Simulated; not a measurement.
Ni+, configuration [Ar] 3d8 4s1 (not the ground configuration).

All-electron calculation, non-relativistic Kohn-Sham, PBE, spin-polarised, spherical densities, point nucleus; open shells are filled with parallel spins first. Program: a radial shooting solver on a logarithmic mesh with Libxc functionals.

Energy parts (hartree):
| part | energy |
|---|---|
| total | -1507.70389 |
| kinetic | 1506.60682 |
| electron-nucleus | -3589.90779 |
| Hartree | 638.13647 |
| exchange-correlation | -62.53939 |

Orbitals (lengths in bohr, moments of r in powers of bohr; <r^-3> diverges for s and p1/2; r(max) is where P^2 peaks; r(90%) holds 90 % of the orbital's charge):
1s up: occ. 1; eigenvalue (hartree) -298.8111; r(90%) 0.0977; <r^4> 0.00004140; r(max) 0.03614
1s down: occ. 1; eigenvalue (hartree) -298.8096; r(90%) 0.0977; <r^4> 0.00004139; r(max) 0.03614
2s up: occ. 1; eigenvalue (hartree) -35.72235; r(90%) 0.384; <r^4> 0.009178; r(max) 0.2076
2s down: occ. 1; eigenvalue (hartree) -35.68026; r(90%) 0.384; <r^4> 0.009148; r(max) 0.2075
2p up: occ. 3; eigenvalue (hartree) -31.22266; r(90%) 0.354; <r^-3> 597.4; <r^4> 0.006696; r(max) 0.1661
2p down: occ. 3; eigenvalue (hartree) -31.19120; r(90%) 0.354; <r^-3> 598.3; <r^4> 0.006668; r(max) 0.1661
3s up: occ. 1; eigenvalue (hartree) -4.33726; r(90%) 1.12; <r^4> 0.6870; r(max) 0.6474
3s down: occ. 1; eigenvalue (hartree) -4.25307; r(90%) 1.13; <r^4> 0.6907; r(max) 0.6480
3p up: occ. 3; eigenvalue (hartree) -2.96518; r(90%) 1.21; <r^-3> 75.63; <r^4> 0.9248; r(max) 0.6502
3p down: occ. 3; eigenvalue (hartree) -2.88150; r(90%) 1.21; <r^-3> 75.14; <r^4> 0.9325; r(max) 0.6510
3d up: occ. 5; eigenvalue (hartree) -0.70248; r(90%) 1.71; <r^-3> 7.113; <r^4> 4.485; r(max) 0.6275
3d down: occ. 3; eigenvalue (hartree) -0.61998; r(90%) 1.74; <r^-3> 7.017; <r^4> 4.847; r(max) 0.6306
4s up: occ. 1; eigenvalue (hartree) -0.49976; r(90%) 3.81; <r^4> 89.41; r(max) 2.138
4s down: occ. 0; eigenvalue (hartree) -0.44054; r(90%) 3.88; <r^4> 96.78; r(max) 2.165

The highest occupied level is 4s up at -13.599 eV. The spin density at the nucleus is 6.577 e/bohr^3 (1s 0.033, 2s -0.950, 3s 0.491, 4s 7.003), a Fermi contact field of 345 T.

Timing: the calculation behind this needed 0.14 s on one thread of Arm Neoverse V2. The host was shared with other jobs, which can slow a run.
